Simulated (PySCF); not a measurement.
These 4 structures share the formula C4H14AsB. Method: PySCF, PBE0-D3(BJ)/def2-SVP geometry optimisation, gas phase. Energies are electronic, without zero-point or thermal terms, for one conformer each. No frequencies were run at this level. Point groups hold within 0.08 Å.

Problem. Order them by energy at this level, lowest first, and give relative energies in kcal/mol.
A. `[BH3-][AsH2+]C(C)(C)C`
B. `C([BH2-][AsH3+])(C)(C)C`
C. `[BH3-:1][AsH2+:2][C@@H:3]([CH3:4])[CH2:5][CH3:6]` with B1–As2–C3–C4 176°, As2–C3–C5–C6 171°
D. `[CH3:1][CH2:2][CH2:3][B@@H-:4]([CH3:5])[AsH3+:6]` with C1–C2–C3–B4 -175°, C2–C3–B4–C5 -175°

Solution. D (0.0), A (1.8), C (3.6), B (5.6).

Neighbours under 2.5 kcal/mol apart (CCC[B@@H-](C)[AsH3+] and [BH3-][AsH2+]C(C)(C)C; [BH3-][AsH2+]C(C)(C)C and [BH3-][AsH2+][C@@H](C)CC; [BH3-][AsH2+][C@@H](C)CC and CC(C)(C)[BH2-][AsH3+]) can change places with a better method, another conformer or zero-point energy.

| SMILES | E (Eh) | E rel (kcal/mol) | dipole (D) | point group | A, B, C (MHz) |
| --- | --- | --- | --- | --- | --- |
| CCC[B@@H-](C)[AsH3+] | -2420.65821 | 0.0 | 3.14 | C1 | 2878, 1114, 849.9 |
| [BH3-][AsH2+]C(C)(C)C | -2420.65529 | 1.8 | 4.83 | Cs | 3363, 1596, 1460 |
| [BH3-][AsH2+][C@@H](C)CC | -2420.65247 | 3.6 | 4.86 | C1 | 3694, 1308, 1035 |
| CC(C)(C)[BH2-][AsH3+] | -2420.64927 | 5.6 | 3.61 | near Cs | 4129, 1046, 1041 |

Problem. As an exercise, what shares would exp(−E/RT) give at 298.15 K from these electronic energies alone (no entropy, no degeneracies)?

Solution. RT = 0.592 kcal/mol: CCC[B@@H-](C)[AsH3+] 95.5 %, [BH3-][AsH2+]C(C)(C)C 4.3 %, [BH3-][AsH2+][C@@H](C)CC 0.2 %, CC(C)(C)[BH2-][AsH3+] under 0.1 %.

Cost: 4 timed runs behind this (PBE0-D3(BJ)/def2-SVP geometry optimisation; inputs of 20 atoms) took 74 s to 11 min of wall time each, on one thread (processor not recorded).
